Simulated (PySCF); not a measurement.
C3H9Ge, charge +1, singlet, at a GFN2-xTB geometry (a state made from the parent by changing its charge); PySCF with PBE/3-21G.

Input for PySCF:
```python
from pyscf import gto, scf, dft

mol = gto.M(
    atom='''
C     2.24179960    0.95467985   -0.30867039
C     1.59912706   -0.22662882    0.25093381
C     0.60594374   -0.20521044    1.20547533
Ge   -1.02886502   -0.15190208   -0.23707568
H     3.30600160    0.91695911   -0.05305008
H     1.82214256    1.88668458    0.06494793
H     2.22196757    0.92946703   -1.40174215
H     1.93871457   -1.18624272   -0.12979799
H     0.38988272   -1.11917883    1.75162660
H     0.44296562    0.71536734    1.76117375
H    -0.86239139   -1.33011980   -1.14172615
H    -0.87414516    1.17737129   -0.90595940
H    -2.14267976   -0.26648479    0.75451655
''',
    basis='3-21g',
    charge=1,
    verbose=4,
)

mf = dft.RKS(mol)
mf.xc = 'pbe'
mf.grids.level = 0
mf.kernel()
mf.analyze()
```

What the program printed (banner, timings and long lists left out):

```
PySCF version 2.14.0

[INPUT] verbose = 4
[INPUT] num. atoms = 13
[INPUT] num. electrons = 58
[INPUT] charge = 1
[INPUT] spin (= nelec alpha-beta = 2S) = 0
[INPUT] symmetry False subgroup None
[INPUT] Mole.unit = angstrom
[INPUT] Symbol           X                Y                Z      unit          X                Y                Z       unit  Magmom
[...]
nuclear repulsion = 262.18696576661
number of shells = 43
number of NR pGTOs = 126
number of NR cGTOs = 67
basis = 3-21g
ecp = {}

******** <class 'pyscf.dft.rks.RKS'> ********
method = RKS
initial guess = minao
damping factor = 0
level_shift factor = 0
DIIS = <class 'pyscf.scf.diis.CDIIS'>
diis_start_cycle = 1
diis_space = 8
diis_damp = 0
SCF conv_tol = 1e-09
SCF conv_tol_grad = None
SCF max_cycles = 50
direct_scf = True
direct_scf_tol = 1e-13
XC library pyscf.dft.libxc version 7.1.2
    S. Lehtola, C. Steigemann, M. J. T. Oliveira, and M. A. L. Marques,  SoftwareX 7, 1–5 (2018)
XC functionals = pbe
    J. P. Perdew, K. Burke, and M. Ernzerhof,  Phys. Rev. Lett. 77, 3865 (1996)
    J. P. Perdew, K. Burke, and M. Ernzerhof,  Phys. Rev. Lett. 78, 1396 (1997)
    J. P. Perdew, K. Burke, and M. Ernzerhof,  Phys. Rev. Lett. 77, 3865 (1996)
    J. P. Perdew, K. Burke, and M. Ernzerhof,  Phys. Rev. Lett. 78, 1396 (1997)
radial grids:
    Treutler-Ahlrichs [JCP 102, 346 (1995); DOI:10.1063/1.469408] (M4) radial grids

becke partition: Becke, JCP 88, 2547 (1988); DOI:10.1063/1.454033
pruning grids: <function nwchem_prune>
grids dens level: 0
symmetrized grids: False
atomic radii adjust function: <function treutler_atomic_radii_adjust>
small_rho_cutoff = 0
Set gradient conv threshold to 3.16228e-05
Initial guess from minao.
tot grids = 11288
init E= -2183.67907579408
[...]
cycle= 1 E= -2185.18450624996  delta_E= -1.51  |g|= 0.315  |ddm|= 3.05
[...]
cycle= 2 E= -2185.1589503278  delta_E= 0.0256  |g|= 0.443  |ddm|= 0.71
[...]
cycle= 3 E= -2185.20928257398  delta_E= -0.0503  |g|= 0.0707  |ddm|= 0.441
[...]
cycle= 4 E= -2185.21057440599  delta_E= -0.00129  |g|= 0.0274  |ddm|= 0.103
[...]
cycle= 5 E= -2185.21081854309  delta_E= -0.000244  |g|= 0.00314  |ddm|= 0.0363
[...]
cycle= 6 E= -2185.21082199107  delta_E= -3.45e-06  |g|= 0.000855  |ddm|= 0.00493
[...]
cycle= 7 E= -2185.21082224819  delta_E= -2.57e-07  |g|= 0.000335  |ddm|= 0.00159
[...]
cycle= 8 E= -2185.21082228412  delta_E= -3.59e-08  |g|= 6.31e-05  |ddm|= 0.000471
[...]
cycle= 9 E= -2185.21082228566  delta_E= -1.54e-09  |g|= 7.21e-06  |ddm|= 0.000111
[...]
cycle= 10 E= -2185.21082228568  delta_E= -2.27e-11  |g|= 1.67e-06  |ddm|= 1.59e-05
[...]
Extra cycle  E= -2185.21082228568  delta_E= 2.73e-12  |g|= 2.51e-06  |ddm|= 6.18e-06
converged SCF energy = -2185.21082228568
**** SCF Summaries ****
Total Energy =                       -2185.210822285678205
Nuclear Repulsion Energy =             262.186965766609660
One-electron Energy =                -3551.631552401799581
Two-electron Energy =                 1104.233764349511375
Two-electron Coulomb Energy =         1201.984500858262891
DFT Exchange-Correlation Energy =      -97.750736508751459
HOMO-LUMO gap [eV] =                     4.955896660083885
**** MO energy ****
[...]
 ** Mulliken pop on meta-lowdin orthogonal AOs  **
 ** Mulliken pop  **
 ** Mulliken atomic charges  **
charge of    0C =     -0.31901
charge of    1C =      0.10783
charge of    2C =     -0.28854
charge of    3Ge =      0.49089
charge of    4H =      0.18756
charge of    5H =      0.14246
charge of    6H =      0.16577
charge of    7H =      0.16283
charge of    8H =      0.17198
charge of    9H =      0.16685
charge of   10H =     -0.00223
charge of   11H =     -0.00573
charge of   12H =      0.01934

WARN: System has nonzero charge 1; the dipole moment is origin-dependent.
Location of origin: [0. 0. 0.]

Dipole moment(X, Y, Z, Debye):  2.56507, -0.02626,  0.48832
```
